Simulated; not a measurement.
Cost and result up the ladder for Al(NMe3)2H3 (C₆H₂₁AlN₂) (30 atoms). Total charge 0; singlet. Geometry: PBE-D4/def2-SVP.

Cartesian coordinates in Å:
```
Al -0.0006 0.0003 0.0002
N -0.9942 -1.0666 1.6798
C -0.1780 -0.8748 2.8875
C -2.3347 -0.4894 1.8568
C -1.0799 -2.4912 1.3272
H -0.6232 -1.3919 3.7700
H -0.0941 0.2079 3.1027
H 0.8396 -1.2718 2.7068
H -2.2403 0.5928 2.0703
H -2.9094 -0.6084 0.9181
H -2.8869 -0.9822 2.6914
H -1.6558 -2.6003 0.3879
H -0.0600 -2.8863 1.1559
H -1.5740 -3.0843 2.1325
N 0.9938 1.0666 -1.6796
C 2.2358 1.6644 -1.1683
C 1.2819 0.0851 -2.7355
C 0.0751 2.1056 -2.1675
H 2.7827 2.2190 -1.9668
H 2.8875 0.8644 -0.7673
H 1.9928 2.3600 -0.3419
H 1.9330 -0.7111 -2.3258
H 0.3344 -0.3800 -3.0697
H 1.7870 0.5598 -3.6096
H -0.8691 1.6315 -2.4983
H -0.1587 2.8033 -1.3404
H 0.5170 2.6773 -3.0174
H 1.3221 -0.9463 0.1821
H -0.1182 1.4089 0.8253
H -1.2055 -0.4622 -1.0062
```

The program on 4 threads of Arm Neoverse V2 on a shared host. Times are rough, and most runs start from the orbitals of an earlier one. ωB97M-V/def2-TZVP serves as the yardstick here, not as an exact answer. Differences are given only for rows in sets of like size (and for xTB, whose basis is part of the method), since another set adds its own error. Binding counts from free atoms at the same level (Al doublet, N quartet, C triplet, H doublet; other spins of the atoms weren't run), without zero-point energy or a counterpoise term.

HSE06 is defined as in plane-wave codes, on full-range PBE exchange. Correlated methods freeze 13 core orbitals. The rows differ in basis, and correlated rows in double-zeta sets carry the largest basis error.

Correlated methods converge slowly with the basis, most of all in double-zeta sets.

| level | functions | wall time | binding energy per atom (eV) | difference from ωB97M-V/def2-TZVP (eV) |
| --- | --- | --- | --- | --- |
| PBE-D4/def2-SVP | 235 | 4.1 s | 3.82 | – |
| MP2/def2-SVP | 235 | 6.5 s | 3.58 | – |
| PBE0-D4/def2-SVP | 235 | 7.5 s | 3.77 | – |
| PBE-D4/def2-TZVP | 411 | 8.5 s | 3.78 | 0.04 |
| r2SCAN-D4/def2-TZVP | 411 | 16 s | 3.73 | -0.02 |
| HSE06-D4/def2-TZVP | 411 | 17 s | 3.74 | 0.00 |
| PBE0-D4/def2-TZVP (with forces) | 411 | 23 s | 3.74 | -0.01 |
| ωB97M-V/def2-TZVP | 411 | 41 s | 3.74 | 0.00 |
